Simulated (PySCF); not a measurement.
C5H6NO (doublet state).
Geometry (GFN2-xTB, Å), atoms numbered from 1 in this order:
```xyz
13
C5H6NO angstrom
C      2.4133   -0.0140    0.0274
N      1.3991    0.2627   -0.7140
C      0.1365    0.1544   -0.3434
C     -0.9820    0.6559   -1.0419
C     -2.0979    0.2772   -0.3660
O     -1.8391   -0.4561    0.7393
C     -0.4301   -0.5812    0.8548
H      3.3864    0.0130   -0.4322
H      2.3590   -0.2317    1.0934
H     -0.9434    1.2354   -1.9408
H     -3.1347    0.4641   -0.5718
H     -0.1625   -1.6452    0.8719
H     -0.1090   -0.1341    1.8055
```

The hyperfine couplings belong to this conformer and change with its torsions.

The species is `C=N[C]1C=COC1` [radical].

Level of theory: UKS B3LYP, pcH-1 on C H N O, non-relativistic, mean-field spin-orbit, GIAO (PySCF). The structure is a single GFN2-xTB conformer in the gas phase; no vibrational or solvent corrections. The geometry wasn't refined by DFT: couplings that depend on bond lengths, twists or pyramidal angles can differ widely from those at the functional's own minimum. The frame is twisted about the N2–C3 bond at this geometry (dihedral C1–N2–C3–C7 = -15°); couplings at other torsion angles weren't computed. Stability of the SCF solution: not tested. ⟨S²⟩ is 0.778 where a pure state has 0.75.

Largest spin populations (Mulliken): C1 (+0.50), C3 (+0.41), C5 (+0.33) and C4 (-0.15). Three atoms exceed +0.15. The positive populations add up to 1.39 and the negative ones to -0.39, together 2S = 1.

(1) How do the β-proton couplings of this frozen conformer go with θ, the angle between the C–H bond and the normal to the plane of the spin centre's three neighbours, both seen down the bond from centre to carbon?

Answers

(1) 
```
β H  on  centre  θ (°)  cos²θ   a (G)
H12  C7      C3     31   0.74  +22.77
H13  C7      C3     27   0.80  +29.56
```

Couplings in gauss use g_iso = 2.0027.

Run time: the PySCF run behind this (13 atoms in its input) took 43 s (wall time) on one thread of Arm Neoverse V1, with a peak memory of 0.91 GiB. The host was shared with other jobs, which can slow a run.
